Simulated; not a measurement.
Harmonic frequencies (cm⁻¹) at PBE0-D4/def2-TZVP from the program: 76, 103, 114, 159, 199, 229, 247, 308, 369, 519, 523, 677, 719, 740, 863, 905, 918, 933, 934, 2240, 2258, 2262, 3875, 3885.

Each molecule was computed in one conformer, which needn't be the lowest.

Which molecule is it?
A. `C[CH2][GeH3]`
B. `[OH][GeH2][SiH](O)F`
C. `O[SiH](F)[O][GeH3]`
D. `[OH][Ge]([OH])([F])[SiH3]`

D.

Wall times of runs on species here: PBE0-D4/def2-TZVP vibrational analysis (4 runs), 96 s to 2.5 min each. They ran on 4 threads of Arm Neoverse V2 or Intel Xeon Platinum 8581C. Shared hosts; development build.
